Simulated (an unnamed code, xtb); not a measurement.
One start relaxed at several levels (xtb for GFN2-xTB, else the unnamed code in def2-TZVP; the unnamed code runs restricted): Ge2O4, start arrangement: planar triangle, atoms in the order Ge-O-O-O-Ge-O.

```xyz
6

Ge     0.9589    -1.3307     0.8345
O      0.8749    -0.1587    -0.2413
O      0.7908     1.0133    -1.3171
O     -0.4832     0.6660    -0.4162
Ge    -1.7422     0.3161     0.4805
O     -0.3991    -0.5059     0.6595
```
Charge 0, spin multiplicity 1.

The start has about C2v symmetry, which a relaxation tends to keep; saddle points are then followed down their imaginary modes, and whether a run stops on one can hang on numerical noise. Bonds are judged by distance (1.2 times the sum of covalent radii, 1.32 for bridging hydrogen, 1.5 where pieces are held stiffly; atoms across a flat four-ring of two O, N, S or halogen bridges, and doubly bridged s-block atoms, are not joined).

```
level                       first stationary point  lowering from it (kcal/mol)                                                             final structure  point group  Ge–O bonds (Å)  O–O bonds (Å)  lowest mode (cm⁻¹)  rough cost (core-s, shared machine)
-------------------  -----------------------------  ---------------------------  --------------------------------------------------------------------------  -----------  --------------  -------------  ------------------  -----------------------------------
GFN2-xTB                                   minimum                          0.0             planar, 6 bonds (2 Ge with 2 neighbours, 4 O with 2 neighbours)          C2v  1.795 to 1.802          1.400                  74                                    -
B3LYP (VWN5)-D3(BJ)  first-order saddle, 130i cm⁻¹                          5.2  three-dimensional, 6 bonds (2 Ge with 2 neighbours, 4 O with 2 neighbours)           Cs  1.801 to 1.848          1.440                  83                                  900
```

The multiplicity was held at 1; other spin states were not compared, and one may lie lower.
GFN2-xTB: Another start of this set ends 0.97 kcal/mol lower at this level ([O]1[O][Ge]2<-[O]3[O]2->[Ge]13; C2v).
